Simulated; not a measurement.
Os2+, 74 electrons, occupied as [Xe] 4f14 5d6. Method: scalar-relativistic Kohn-Sham, SCAN, spin-polarised, spherical densities, finite nucleus; open shells are filled with parallel spins first (spin-orbit coupling, left out, can overturn this in heavy ions); meta-GGA in the generalised Kohn-Sham scheme; Fermi nuclear charge, rms radius 5.4126 fm; computed with a radial shooting solver on a logarithmic mesh with Libxc functionals.

Unscreened Slater integrals over Kohn-Sham orbitals (cm^-1). They are taken over the spin-up orbitals.

integral,value
"F0(5d,5d)",118550
"F2(5d,5d)",61350
"F4(5d,5d)",40434
"F0(5d,4f)",153850
"F2(5d,4f)",34957
"F4(5d,4f)",16216
"G1(5d,4f)",12330
"G3(5d,4f)",11125
"G5(5d,4f)",8769.8
"F0(5d,5p)",136710
"F2(5d,5p)",66539
"G1(5d,5p)",79066
"G3(5d,5p)",48769
"F0(4f,4f)",361620
"F2(4f,4f)",176840
"F4(4f,4f)",112010
"F6(4f,4f)",80895
"F0(4f,5p)",206890
"F2(4f,5p)",64845
"G2(4f,5p)",26770
"G4(4f,5p)",22004
"F0(5p,5p)",168390
"F2(5p,5p)",90823

Derived for the open shells (J is the average intra-shell exchange parameter used in DFT+U). 5d: Racah B = F2/49 - 5 F4/441 = 793.6 cm^-1, C = 35 F4/441 = 3209 cm^-1, C/B = 4.04, F4/F2 = 0.659, J = (F2 + F4)/14 = 7270 cm^-1.

Cost: the run behind this took 0.25 s of wall time on one thread (processor not recorded).
